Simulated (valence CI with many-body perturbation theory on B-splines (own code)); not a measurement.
# Ts¹¹²⁺: electric-dipole lines

Computed by valence CI with perturbative core correlation (CI+MBPT): three valence electrons over a frozen Dirac-Fock core [He], radial functions for each j: 11 s, 11 p, 10 d, 8 f, 5 g, 2 h, with the one-electron correlation potential Σ1 (screened to all orders), the two-electron term Σ2, the three-electron term Σ3, Breit, model QED; selected single and double excitations, second order for the rest, scaled by the run's own slope (own B-spline code, finite nucleus).

No measured spectrum was set against this ion. As an estimate, large intervals hold to a few tenths of a per cent, small ones and those within an open d or f shell to about a per cent. The start configuration was taken from a lighter ion of the sequence.

Lines 51 to 100 of 600 in falling wavelength, among levels below 454100 × 10³ cm⁻¹, chosen from the strongest by gf and those to the six lowest levels. Wavelengths and rates use the calculated energies. Electric multipoles are in the length gauge, E1 and E2 with the static RPA response of the core. Weak lines are less certain than strong ones. Lines between different terms over intervals too small for the method are left out, as are lines whose strength nearly cancels. Where a level lies close to another of its J and parity, the split of strength between their lines is uncertain. The highest levels of a list are the least certain.

Levels are named by their leading jj configuration (3d3/2^4 stands for four electrons in 3d with j = 3/2), which in mixed levels can hold well under half, so a name can repeat and another be missing. Letters in brackets count levels of one name in rising energy.

```csv
λ vac (nm),Upper,Lower,A (s⁻¹),S (a.u.)
6.172,(2s^2 5d5/2) J=5/2,(2s^2 5p3/2) J=3/2,2.40e+11,1.67e-01
3.372,(2p1/2^2 4f5/2) J=5/2,(2p1/2^2 4d3/2) J=3/2,4.03e+11,4.58e-02
3.369,(2s 2p1/2 4f5/2) J=5/2 [b],(2s 2p1/2 4d3/2) J=3/2 [b],3.27e+11,3.70e-02
3.338,(2s 2p1/2 4f5/2) J=5/2 [a],(2s 2p1/2 4d3/2) J=3/2 [a],4.01e+11,4.42e-02
3.322,(2s 2p1/2 4f5/2) J=7/2,(2s 2p1/2 4d3/2) J=5/2,4.14e+11,6.00e-02
3.317,(2s^2 4f5/2) J=5/2,(2s^2 4d3/2) J=3/2,4.19e+11,4.53e-02
3.205,(2p1/2^2 4d5/2) J=5/2,(2p1/2^2 4p3/2) J=3/2,7.83e+11,7.64e-02
3.184,(2s 2p1/2 4d5/2) J=7/2,(2s 2p1/2 4p3/2) J=5/2,7.83e+11,9.98e-02
3.162,(2s 2p1/2 4d5/2) J=5/2 [a],(2s 2p1/2 4p3/2) J=3/2 [a],8.04e+11,7.52e-02
3.147,(2s 2p1/2 4d5/2) J=5/2 [b],(2s 2p1/2 4p3/2) J=3/2 [b],6.90e+11,6.37e-02
3.142,(2s 2p1/2 4d5/2) J=3/2,(2s 2p1/2 4p3/2) J=1/2,5.62e+11,3.44e-02
3.128,(2s^2 4d5/2) J=5/2,(2s^2 4p3/2) J=3/2,8.35e+11,7.57e-02
2.425,(2s 2p1/2 6d3/2) J=3/2 [b],(2s 2p1/2 6p1/2) J=1/2 [b],4.25e+12,1.20e-01
2.421,(2s 2p1/2 6d3/2) J=1/2,(2s 2p1/2 6p1/2) J=1/2 [b],6.77e+12,9.48e-02
2.412,(2s 2p1/2 6p3/2) J=3/2 [b],(2s 2p1/2 6s) J=1/2 [b],4.37e+12,1.21e-01
2.408,(2s 2p1/2 6p3/2) J=1/2,(2s 2p1/2 6s) J=1/2 [b],7.00e+12,9.65e-02
2.400,(2s 2p1/2 6d3/2) J=3/2 [a],(2s 2p1/2 6p1/2) J=1/2 [a],7.88e+12,2.15e-01
2.400,(2s^2 6d3/2) J=3/2,(2s^2 6p1/2) J=1/2,7.94e+12,2.17e-01
2.398,(2s 2p1/2 6p3/2) J=3/2 [a],(2s 2p1/2 6s) J=1/2 [a],7.96e+12,2.17e-01
2.396,(2s 2p1/2 6d3/2) J=5/2,(2s 2p1/2 6p1/2) J=3/2,7.97e+12,3.25e-01
2.393,(2s^2 6p3/2) J=3/2,(2s^2 6s) J=1/2,8.00e+12,2.17e-01
2.392,(2s 2p1/2 6p3/2) J=5/2,(2s 2p1/2 6s) J=3/2,8.03e+12,3.26e-01
2.391,(2s 2p1/2 6p3/2) J=3/2 [b],(2s 2p1/2 6s) J=3/2,3.58e+12,9.65e-02
2.388,(2s 2p1/2 6d3/2) J=3/2 [b],(2s 2p1/2 6p1/2) J=3/2,3.58e+12,9.64e-02
2.077,(2p1/2^2 2p3/2) J=3/2,(2s 2p1/2 2p3/2) J=5/2,8.31e+10,1.47e-03
1.377,(2s 2p1/2 5d3/2) J=3/2 [b],(2s 2p1/2 5p1/2) J=1/2 [b],1.07e+13,5.53e-02
1.375,(2s 2p1/2 5d3/2) J=1/2,(2s 2p1/2 5p1/2) J=1/2 [b],1.66e+13,4.25e-02
1.369,(2s 2p1/2 5p3/2) J=3/2 [b],(2s 2p1/2 5s) J=1/2 [b],1.11e+13,5.63e-02
1.368,(2s 2p1/2 5p3/2) J=1/2,(2s 2p1/2 5s) J=1/2 [b],1.76e+13,4.45e-02
1.365,(2s^2 5d5/2) J=5/2,(2s 2p1/2 5s) J=3/2,3.23e+12,2.43e-02
1.363,(2p1/2^2 5d3/2) J=3/2,(2p1/2^2 5p1/2) J=1/2,1.97e+13,9.85e-02
1.362,(2s^2 5d3/2) J=3/2,(2s^2 5p1/2) J=1/2,1.98e+13,9.84e-02
1.361,(2p1/2^2 5p3/2) J=3/2,(2p1/2^2 5s) J=1/2,2.03e+13,1.01e-01
1.361,(2s 2p1/2 5d3/2) J=3/2 [a],(2s 2p1/2 5p1/2) J=1/2 [a],1.95e+13,9.70e-02
1.358,(2s 2p1/2 5p3/2) J=3/2 [a],(2s 2p1/2 5s) J=1/2 [a],2.02e+13,1.00e-01
1.358,(2s 2p1/2 5d3/2) J=5/2,(2s 2p1/2 5p1/2) J=3/2,1.96e+13,1.45e-01
1.357,(2p1/2^2 3d5/2) J=5/2,(2p1/2^2 3p3/2) J=3/2,2.34e+12,1.73e-02
1.357,(2s^2 5p3/2) J=3/2,(2s^2 5s) J=1/2,2.06e+13,1.01e-01
1.355,(2s 2p1/2 5p3/2) J=3/2 [b],(2s 2p1/2 5s) J=3/2,9.18e+12,4.50e-02
1.354,(2s 2p1/2 5p3/2) J=5/2,(2s 2p1/2 5s) J=3/2,1.74e+13,1.28e-01
1.354,(2s 2p1/2 5d3/2) J=3/2 [b],(2s 2p1/2 5p1/2) J=3/2,8.88e+12,4.35e-02
1.346,(2s 2p1/2 3d5/2) J=5/2 [a],(2s 2p1/2 3p3/2) J=3/2 [a],2.37e+12,1.71e-02
1.344,(2s 2p1/2 3d5/2) J=7/2,(2s 2p1/2 3p3/2) J=5/2,2.40e+12,2.31e-02
1.344,(2s 2p3/2 3d5/2) J=7/2 [a],(2s 2p3/2 3p3/2) J=5/2 [a],1.89e+12,1.81e-02
1.344,(2s 2p1/2 3d5/2) J=5/2 [b],(2s 2p1/2 3p3/2) J=3/2 [b],2.02e+12,1.45e-02
1.337,(2s 2p3/2 3d5/2) J=5/2 [b],(2s 2p3/2 3p3/2) J=3/2 [b],2.08e+12,1.47e-02
1.327,(2s^2 3d5/2) J=5/2,(2s^2 3p3/2) J=3/2,2.53e+12,1.75e-02
1.326,(2s 2p3/2 3d5/2) J=9/2,(2s 2p3/2 3p3/2) J=7/2,1.85e+12,2.13e-02
1.319,(2s 2p3/2 3d5/2) J=7/2 [b],(2s 2p3/2 3p3/2) J=5/2 [b],2.57e+12,2.33e-02
0.7098,(2s 2p1/2 6p1/2) J=3/2,(2s 2p1/2 5d3/2) J=3/2 [b],1.38e+13,9.78e-03
```

Timing: the calculation behind this took 1.9 min (wall time) on one thread of Arm Neoverse V2. The host was shared, so the time is rough.
